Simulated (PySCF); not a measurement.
C₉H₁₈Ge.
Numbering: `[CH3:1][C:2]1=[CH:3][C@@H:4]([CH:5]([CH3:6])[CH3:7])[Ge@@H:8]([CH3:9])[CH2:10]1`

Definitions: NICS(0) = −σiso at the ring centroid; NICS(1) = −σiso and NICS(1)zz = −σzz at ±1 Å along the ring normal z. Level: GIAO B97-2/pcSseg-1 (PySCF, non-relativistic, gas phase) on the PBE0-D3(BJ)/def2-SVP geometry, one conformer. Spin–orbit coupling is left out although an atom past zinc is present.

Ring bond lengths (Å): C2–C3 1.347, C3–C4 1.506, C4–Ge8 1.984, Ge8–C10 1.966, C10–C2 1.510.

Question: Give the NICS values of each ring in ppm.

Answer: 
| ring | type | NICS(0) | NICS(1), two faces | NICS(1)zz, two faces | rms pucker (Å) | centre to ring atoms, mean (Å) |
| --- | --- | --- | --- | --- | --- | --- |
| C2–C3–C4–Ge8–C10 | 5-membered ring with Ge; formal bonds 1 double, 4 single | -2.8 | -4.1 / -2.7 | -0.3 / -0.3 | 0.10 | 1.40 |

Question: What do they say, and how far can they be read as aromaticity?

Answer: 
- C2–C3–C4–Ge8–C10: mean NICS(1)zz -0.3 ppm, near zero. C4, Ge8, C10 have four or more neighbours; no verdict on aromaticity is drawn.

Question: What field does 14.1 T along the ring normal induce along that normal at the first NICS(1) probe listed for ring C2–C3–C4–Ge8–C10, 1 Å off the ring?

Answer: NICSzz × B0 = -0.3 ppm × 14.1 T = -4 μT, against the applied field.

Question: Give the inner angles of the rings.

Answer: 
- C2–C3–C4–Ge8–C10: C2 118.6°, C3 121.8°, C4 100.6°, Ge8 92.9°, C10 102.4°; sum 536.3° against 540° for a flat convex ring.

Question: How shielded are the nuclei of the rings and their hydrogens (means over atoms taken as equivalent)?

Answer: 
```tsv
atoms	environment	σ isotropic (ppm)	principal values of the symmetric part, first atom (ppm)
C2	fully substituted alkene carbon	39.3	-66.9, 46.6, 138.2
C3	alkene CH carbon	49.0	-48.5, 73.6, 121.8
C4	sp3 carbon bound to germanium	140.9	123.4, 137.4, 161.8
Ge8	germanium bonded to 3 C and H	1347.3	1237.4, 1385.8, 1418.7
C10	sp3 carbon bound to germanium	161.0	146.3, 152.7, 184.0
H on C3	vinylic hydrogen	25.55	21.5, 25.1, 30.1
H on C4	methine hydrogen	29.70	26.4, 28.7, 34.0
H on Ge8	Ge–H hydrogen	26.67	20.5, 21.5, 38.0
H on C10	methylene hydrogen	30.26	25.3, 29.1, 36.3
H on C10	methylene hydrogen	29.75	24.9, 27.3, 37.1
```

Question: How do the values depend on the level or the medium?

Answer: 
```csv
level,"NICS(0), C2–C3–C4–Ge8–C10","mean NICS(1)zz, C2–C3–C4–Ge8–C10"
"B97-2/pcSseg-1, gas",-2.8,-0.3
"PBE0/pcSseg-1, gas",-2.8,-0.3
```

The geometry is the same throughout.

Hardware: one thread of an AMD EPYC, on a shared host. Cost: 3.4 min wall, 1.4 GiB resident at most. This is the whole shielding run at B97-2/pcSseg-1, SCF included.
